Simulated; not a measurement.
Reactions of ClFH2O3W, SMILES `[O]=[W]([OH])([OH])([F])[Cl]`.

Gas-phase electronic energies from the program, PBE0-D4/def2-TZVP geometries. CBS: MP2 limit from def2 TZ/QZ plus the TZ coupled-cluster correction, frozen cores. This one scheme is used for every species. Functionals use def2-TZVPP. def2 core potentials past Kr. For W outer-core shells are correlated without core-valence functions, which leaves a few kJ/mol of doubt a bond. One conformer a species, not always the lowest.

```csv
reaction,CCSD(T)/CBS(def2) (kJ/mol)
`[O]=[W]([OH])([OH])([F])[Cl]` + CH₃OH → `C[O][W](=[O])([OH])([OH])[F]` + HCl,-8
`[O]=[W]([OH])([OH])([F])[Cl]` + H₂O → `[O]=[W]([OH])([OH])([OH])[Cl]` + H–F,?
`[O]=[W]([OH])([OH])([F])[Cl]` + HCl → `[O]=[W]([OH])([F])([Cl])[Cl]` + H₂O,-10
`[O]=[W]([OH])([OH])([F])[Cl]` + H–F → `[O]=[W]([OH])([F])([F])[Cl]` + H₂O,-23
`[O]=[W]([OH])([OH])([F])[Cl]` + H–F → `[O]=[W]([OH])([OH])([F])[F]` + HCl,?
`[O]=[W]([OH])([OH])([F])[Cl]` + HCl → `[O]=[W]([OH])([OH])([Cl])[Cl]` + H–F,0
`[O]=[W]([OH])([OH])([F])[Cl]` + H₂O → `[O]=[W]([OH])([OH])([OH])[F]` + HCl,13
```

(1) Fill in the missing values. (Estimate.)

Largest T1 diagnostic: 0.022, for `[O]=[W]([OH])([OH])([OH])[Cl]`.

Answers

(1) Computed: `[O]=[W]([OH])([OH])([F])[Cl]` + H₂O → `[O]=[W]([OH])([OH])([OH])[Cl]` + H–F: +39.1 kJ/mol; `[O]=[W]([OH])([OH])([F])[Cl]` + H–F → `[O]=[W]([OH])([OH])([F])[F]` + HCl: -7.3 kJ/mol.

Wall times of runs on species here (2 to 12 atoms): PBE0-D4/def2-TZVPP single point (12 runs), 0.15 to 9.6 s each on 2 to 4 threads, plus one NVIDIA H100 GPU for one of the runs; PBE0-D4/def2-TZVP vibrational analysis (10 runs), 0.8 s to 3.3 min each on 2 to 4 threads. They ran on various AMD EPYC, Arm Neoverse and Intel Xeon processors (where recorded). Some hosts and some GPUs were shared, and the program was a development build.
